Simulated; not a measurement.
Isolated molecules relaxed with PBE0-D4/def2-TZVP; ΔE leaves out vibrations. CBS: MP2 limit from def2 TZ/QZ plus the TZ coupled-cluster correction, frozen cores. Functionals use def2-TZVPP. B3LYP here is the variant with VWN-RPA as its local correlation; programs differ in this. For Ga, Ge outer-core shells are correlated without core-valence functions, which leaves a few kJ/mol of doubt a bond. Scalar relativity is left out up to krypton. One conformer a species, not always the lowest. Close contacts that the SMILES don't draw, and that count in the energies: Ga···O 2.24 Å in `O[SiH2][CH2][GaH2]`.

`O[SiH2][CH2][GaH2]` + `[SH][GeH3]` → `O[SiH2][S][GeH3]` + `[CH3][GaH2]`  (ligand exchange at the Si–C bond)

`O[SiH2][CH2][GaH2]`:

Cartesian coordinates in Å:
```
O 0.283 -0.575 1.266
Si 0.802 0.843 0.487
C -0.260 0.684 -0.996
Ga -0.981 -1.141 -0.499
H 0.735 -0.986 2.003
H 0.547 1.990 1.397
H 2.269 0.732 0.262
H -1.046 1.437 -1.057
H 0.301 0.664 -1.931
H -0.231 -2.405 -1.058
H -2.418 -1.242 0.126
```

`[SH][GeH3]`:

Z-matrix (Å, degrees):
```
Ge
S 1 2.224
H 1 1.536 2 110.4
H 1 1.533 2 104.8 3 119.2
H 1 1.536 2 110.4 3 -121.7
H 2 1.343 1 94.6 3 60.6
```

`O[SiH2][S][GeH3]`:

Cartesian coordinates in Å:
```
O -1.689 0.634 -1.618
Si -1.153 0.949 -0.099
S 0.959 1.220 0.011
Ge 1.511 -0.860 0.587
H -1.252 -0.061 -2.112
H -1.511 -0.156 0.832
H -1.805 2.216 0.291
H 3.033 -0.952 0.418
H 1.100 -1.131 2.040
H 0.807 -1.858 -0.349
```

`[CH3][GaH2]`:

```xyz
7

C    -0.614   -0.561   -0.356
Ga    0.698    0.668    0.439
H    -0.081   -1.311   -0.950
H    -1.201   -1.088    0.397
H    -1.288   -0.036   -1.037
H     1.333    1.817   -0.431
H     1.153    0.512    1.938
```

```tsv
level	ΔE (kJ/mol)	difference from CCSD(T)/CBS
PBE-D4	-36.5	-3.9
r2SCAN-D4	-32.8	-0.2
PBE0-D4	-34.6	-2.0
B3LYP-D4	-36.3	-3.7
ωB97X-V	-31.8	0.8
ωB97M-V	-30.2	2.4
B2PLYP	-34.9	-2.3
PBE	-37.5	-4.9
r2SCAN	-32.9	-0.3
PBE0	-35.2	-2.6
B3LYP	-37.8	-5.2
HF/def2-TZVPP	-39.2	-6.6
MP2/def2-TZVPP	-31.2	1.4
SCS-MP2/def2-TZVPP	-31.2	1.4
CCSD/def2-TZVPP	-27.5	5.1
CCSD(T)/def2-TZVPP	-27.1	5.5
HF/def2-QZVPP	-40.1	-7.5
MP2/def2-QZVPP	-34.7	-2.1
SCS-MP2/def2-QZVPP	-34.9	-2.3
HF/CBS(def2)	-40.2	-7.6
MP2/CBS(def2)	-36.7	-4.1
CCSD/CBS(def2)	-33.0	-0.4
CCSD(T)/CBS	-32.6	0
```

Largest T1 diagnostic among the species: 0.012.

In def2-TZVPP, CCSD(T) changes the Hartree–Fock value by +12.1 kJ/mol (the triples alone add +0.4 kJ/mol) and MP2 changes it by +8.0 kJ/mol.

CCSD(T)/CBS has its own doubt, a few kJ/mol and more with outer-core shells, so smaller differences from it don't rank the levels.

Wall-clock times of runs on species here (6 to 11 atoms): PBE-D4/def2-TZVPP single point (4 runs), 1 to 4.5 s each on 2 to 4 threads; B3LYP-D4/def2-TZVPP single point (4 runs), 1.9 to 8.5 s each on 2 to 4 threads; wB97X-V/def2-TZVPP single point (4 runs), 3 to 13 s each on 2 to 4 threads; wB97M-V/def2-TZVPP single point (4 runs), 4.1 to 24 s each on 2 to 4 threads; PBE0-D4/def2-TZVP relaxation (4 runs), 8.5 to 22 s each on 2 to 4 threads, plus one NVIDIA H100 GPU for one of the runs; PBE0-D4/def2-TZVP vibrational analysis (3 runs), 33 to 63 s each on 2 threads, plus one NVIDIA H100 GPU for one of the runs. They ran on AMD EPYC 7R13 or AMD EPYC 9R45 (where recorded). Some hosts and some GPUs were shared, and the program was a development build.
